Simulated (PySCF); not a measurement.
# Spin-orbit coupling and the second ionisation energy along the halogens

Two-component X2C-1e calculated with PySCF 2.14: MP2 on generalised Hartree-Fock spinors (GMP2), with spin-orbit coupling off and on (screened by Boettger's factors); no Breit or QED terms. Values in eV; the references (NIST) lie between the lowest levels. Elements whose determinants are no pure J levels are left out.

```tsv
element	configurations	spin-free	with spin-orbit	shift	reference
F (x2c-TZVPPall-2c, 1s2 frozen)	[He] 2s2 2p4 → [He] 2s2 2p3	34.580	34.601	0.021	34.971
Cl (x2c-TZVPPall-2c, [Ne] frozen)	[Ne] 3s2 3p4 → [Ne] 3s2 3p3	23.350	23.395	0.044	23.814
Br (x2c-TZVPPall-2c, [Ne] frozen)	[Ar] 3d10 4s2 4p4 → [Ar] 3d10 4s2 4p3	21.025	21.199	0.175	21.591
I (x2c-TZVPPall-2c, [Ar] 3d10 frozen)	[Kr] 4d10 5s2 5p4 → [Kr] 4d10 5s2 5p3	18.442	18.762	0.320	19.131
At (x2c-TZVPPall-2c, [Kr] 4d10 4f14 frozen)	[Xe] 4f14 5d10 6s2 6p4 → [Xe] 4f14 5d10 6s2 6p3	17.409	17.588	0.179	17.88 ± 0.02 (s)
```

The largest shift is at I, 0.320 eV, where spin-orbit coupling lowers the species with more electrons by more than the one with fewer (starting occupations 5p1/2^2 5p3/2^2 and 5p1/2^2 5p3/2^1).

What remains against the references is mostly the basis and correlation beyond MP2. References marked (s) are semi-empirical, (t) theoretical.
